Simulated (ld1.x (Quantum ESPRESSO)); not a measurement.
Varying the ultrasoft potential for At (Z = 85)

Base potential:

| Property | Result |
| --- | --- |
| Element | At |
| Generator | ld1.x (Quantum ESPRESSO) 7.5 |
| Type | ultrasoft |
| Functional | PBEsol |
| Relativity | scalar-relativistic |
| Frozen core | [Xe] 4f14 |
| Valence charge | 17 |
| Reference configuration | 5d10 6s1.75 6p5.25 |
| Partial waves | 6s (bound): rcut 1.25, rcutus 1.65 bohr; 6s channel at -0.9 Ry: rcut 1.25, rcutus 1.65 bohr; 6p (bound): rcut 2.00, rcutus 2.30 bohr; 6p channel at -0.05 Ry: rcut 2.00, rcutus 2.30 bohr; 5d (bound): rcut 1.45, rcutus 1.80 bohr; 5d channel at -2.2 Ry: rcut 1.45, rcutus 1.80 bohr |
| Local potential | all-electron potential smoothed inside 2.00 bohr (lloc = -2) |
| Core correction | Bessel-smoothed model core, default radius (core density twice the valence density) |
| Augmentation charge | built from norm-conserving waves at rcut, not smoothed further |

All-electron outer shells of the reference configuration (PBEsol, scalar-relativistic, ld1.x):

| shell | level (eV) | outermost node (bohr) | outermost maximum (bohr) |
| --- | --- | --- | --- |
| 5s | -186.95 | 0.43 | 0.74 |
| 5p | -117.20 | 0.46 | 0.81 |
| 5d | -39.99 | 0.49 | 0.97 |
| 6s | -19.68 | 0.93 | 1.70 |
| 6p | -6.85 | 1.07 | 2.16 |

Cutoffs, loose and tight: the cutoffs (Ry, on a coarse ladder) from which the occupation-weighted sum of valence levels, in a spherical-Bessel basis at the reference potential, stays within 10 and 1 mRy of its value at 400 Ry. They do not see the model core or the augmentation charge, which bear on the density cutoff. Test errors are all-electron minus pseudo excitation energies from the reference, over the configurations 5d10 6s2 6p5; 5d10 6s2 6p4; 5d10 6s2 6p3; 5d10 6s1 6p5; 5d10 6s2 6p5.3; 5d10 6s2 6p4.5; 5d10 6s2 6p2. A dash means not determined; rows that change the core or the reference have their own tests.

A true bound ghost makes a file unfit for plane-wave use even where its test errors are small: the radial tests pick states by their node count and pass the ghost by.

Cutoffs are not given where the Bessel-basis levels miss the radial ones by over 6 mRy, ghosts where they miss by over 20 mRy; a channel whose overlap is not positive is not tested.

The default core radius of the base comes out at 0.78 bohr.

```csv
change,outcome,"cutoff, loose","cutoff, tight",bound ghosts,largest test error (meV)
base,generated,45 Ry,80 Ry,s,-51
functional PBE,generated,45 Ry,80 Ry,s,-54
"waves 6p (bound): rcut 2.00, rcutus 3.00 bohr; 6p channel at -0.05 Ry: rcut 2.00, rcutus 3.00 bohr",generated,45 Ry,80 Ry,s,-48
"augmentation PSQ, radius 1.15 bohr",failed: chargeps: negative rho,–,–,–,–
core correction Bessel-smoothed model core inside 0.70 bohr,generated,45 Ry,80 Ry,s,-52
"all radii but the core radius scaled by about 0.88 (s 1.44, p 2.02, d 1.58 bohr, rcut 1.10/1.76/1.28); local potential all-electron potential smoothed inside 1.76 bohr (lloc = -2)",failed: chargeps: negative rho,–,–,–,–
```

(1) What comes out with this change to the base: core [Kr] 4d10 4f14, valence charge 25; reference 5s2 5p6 5d10 6s2 6p5; waves now 5s (bound): rcut 1.00, rcutus 1.15 bohr; 6s (bound): rcut 1.00, rcutus 1.15 bohr; 5p (bound): rcut 1.25, rcutus 1.30 bohr; 6p (bound): rcut 1.25, rcutus 1.30 bohr; 5d (bound): rcut 1.45, rcutus 1.90 bohr; 5d channel at -2.2 Ry: rcut 1.45, rcutus 1.90 bohr; local potential all-electron potential smoothed inside 1.50 bohr (lloc = -2); core correction none?

(2) What comes out with this change to the base: local potential all-electron potential smoothed inside 2.54 bohr (lloc = -2)?

Answers

(1) outcome: generated, misses its reference levels by 8.60 eV; bound ghosts: not determined; largest test error (meV): -8850.

(2) outcome: generated; cutoff, loose: 50 Ry; cutoff, tight: 80 Ry; bound ghosts: none; largest test error (meV): -49.

Timing: 8 timed runs behind this (2 unconverged or failed) lasted 0.22 to 8.3 s of wall time each (median 2.6 s), on one thread (processor not recorded).
